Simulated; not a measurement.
Values are calculated unless marked as measured or tabulated.
All-electron atom: Rf2+ in [Hg] 5f14 6p5 7s2 6f1 (not the ground configuration).

Code: a radial shooting solver on a logarithmic mesh with Libxc functionals. Model: scalar-relativistic Kohn-Sham, LDA (Slater exchange, Perdew-Wang correlation), spin-polarised, spherical densities, point nucleus; open shells are filled with parallel spins first (spin-orbit coupling, left out, can overturn this in heavy ions).

Energy parts (hartree):
| part | energy |
|---|---|
| total | -38503.7169 |
| kinetic | 48563.6620 |
| electron-nucleus | -100424.2523 |
| Hartree | 13931.0742 |
| exchange-correlation | -574.2007 |

Orbitals (lengths in bohr, moments of r in powers of bohr; <r^-3> diverges for s and p1/2):
orbital  occ.  eigenvalue (hartree)  <r^-3>       <r^4>
1s up       1             -5814.831       -   9.752e-08
1s down     1             -5814.829       -   9.752e-08
2s up       1             -1143.508       -  0.00001250
2s down     1             -1143.507       -  0.00001250
2p up       3             -897.8495   81770  0.00001339
2p down     3             -897.8478   81770  0.00001339
3s up       1             -300.3047       -   0.0004414
3s down     1             -300.3034       -   0.0004414
3p up       3             -234.0476   20840   0.0005956
3p down     3             -234.0463   20840   0.0005956
3d up       5             -188.0258    2027   0.0004700
3d down     5             -188.0245    2027   0.0004700
4s up       1             -82.55652       -    0.008435
4s down     1             -82.55457       -    0.008435
4p up       3             -61.07945    5840     0.01279
4p down     3             -61.07736    5840     0.01278
4d up       5             -43.55125   529.5     0.01560
4d down     5             -43.54906   529.5     0.01560
4f up       7             -26.27500   123.3     0.01514
4f down     7             -26.27290   123.3     0.01514
5s up       1             -20.36596       -      0.1311
5s down     1             -20.36202       -      0.1311
5p up       3             -13.37828    1570      0.2312
5p down     3             -13.37415    1570      0.2310
5d up       5              -7.24717   120.9      0.4320
5d down     5              -7.24126   121.0      0.4306
6s up       1              -3.88239       -       2.879
6s down     1              -3.86014       -       2.870
6p up       3              -2.21103   258.6       7.401
6p down     2              -2.18478   258.9       7.429
5f up       7              -1.66282   16.62       1.986
5f down     7              -1.64958   16.72       1.962
7s up       1              -0.91359       -       88.11
7s down     1              -0.89603       -       87.49
6d up       0              -0.89482   11.01       37.03
6d down     0              -0.87222   10.87       37.45
7p up       0              -0.58382   39.56       260.2
7p down     0              -0.56446   40.24       258.4
6f up       1              -0.25348  0.2998        1140
6f down     0              -0.23470  0.2892        1281
7f up       0              -0.13091  0.1544       15080
7f down     0              -0.12512  0.1400       17610

The highest occupied level is 6f up at -6.898 eV. The configuration is held as typed, so some empty levels lie below it. Summed over all electrons, <r^2> = 82.87 bohr^2, which gives a Langevin (diamagnetic) susceptibility term of -65.6 x 10^-6 cm^3/mol. The density falls to 0.001 e/bohr^3 at r = 4.78 bohr. Spin moment in Bohr magnetons: 2.

Time and hardware: the calculation behind this took 0.35 s of wall time on one thread (processor not recorded).
